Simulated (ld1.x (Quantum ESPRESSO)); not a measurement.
**What one change does to a pseudopotential (astatine (At), TM)**

At, norm-conserving Troullier–Martins (Kleinman–Bylander form), made with ld1.x (Quantum ESPRESSO) 7.5 (PBEsol, fully relativistic). Core [Xe] 4f14, reference 5d10 6s1.5 6p5.5. Waves: 6p (bound): rc 2.25 bohr; 5d (bound): rc 1.30 bohr; 6s (bound): rc 1.30 bohr. Local part: the s channel. Core correction: a·sin(br)/r model core inside 0.90 bohr.

Open shells are filled in proportion to 2j + 1 (rel_dist='average').

Change: functional LDA (PZ).

Cutoffs: the cutoffs (Ry, on a coarse ladder) from which the occupation-weighted sum of valence levels, in a spherical-Bessel basis at the reference potential, stays within 10 and 1 mRy of its value at 400 Ry; they do not see the model core or the augmentation charge, which bear on the density cutoff. Errors are all-electron minus pseudo energies relative to the spin-unpolarised reference configuration.

Q: How do hardness, ghosts and transferability respond?

A: The potential gets neither clearly harder nor softer (140 Ry and 230 Ry → 140 Ry and 230 Ry); both files keep a bound ghost (p); of the 7 tests that both files solve, the error grows in 0 and shrinks in 2 by more than 15 % and 0.3 meV (median size 12.0 → 9.6 meV).

```tsv
quantity	base	changed
cutoff, loose	140 Ry	140 Ry
cutoff, tight	230 Ry	230 Ry
bound ghosts	p1/2	p1/2
error for 5d10 6s2 6p5, meV [ΔE -6.23 → -6.26 eV]	-4.5	-4.3
error for 5d10 6s2 6p4, meV [ΔE 4.50 → 4.65 eV]	-12	-11
error for 5d10 6s2 6p3, meV [ΔE 23.49 → 23.85 eV]	-19	-17
error for 5d10 6s1 6p6, meV [ΔE 6.31 → 6.35 eV]	-6.2	-6.0
error for 5d10 6s2 6p1, meV [ΔE 88.95 → 89.91 eV]	-22	-9.6
error for 5d10 6s1 6p5, meV [ΔE 17.72 → 17.92 eV]	+2.4	+2.4
error for 5d10 6s2 6p2, meV [ΔE 51.45 → 52.08 eV]	-23	-18
s: phases at 2.46 bohr within 0.05 rad from the reference energy up to (Ry; the scan ends near 5)	-0.6	-0.6
p1/2: phases at 2.46 bohr within 0.05 rad from the reference energy up to (Ry; the scan ends near 5)	4.2	4.1
p3/2: phases at 2.46 bohr within 0.05 rad from the reference energy up to (Ry; the scan ends near 5)	4.7	4.7
d3/2: phases at 2.46 bohr within 0.05 rad from the reference energy up to (Ry; the scan ends near 5)	0.5	0.5
d5/2: phases at 2.46 bohr within 0.05 rad from the reference energy up to (Ry; the scan ends near 5)	0.6	0.6
```

 A true bound ghost makes a file unfit for plane-wave use even where its test errors are small: the radial tests pick states by their node count and pass the ghost by.

Timing: of two timed runs behind this, the shorter took 2.9 s of wall time and the longer 4.8 s, on one thread (processor not recorded).
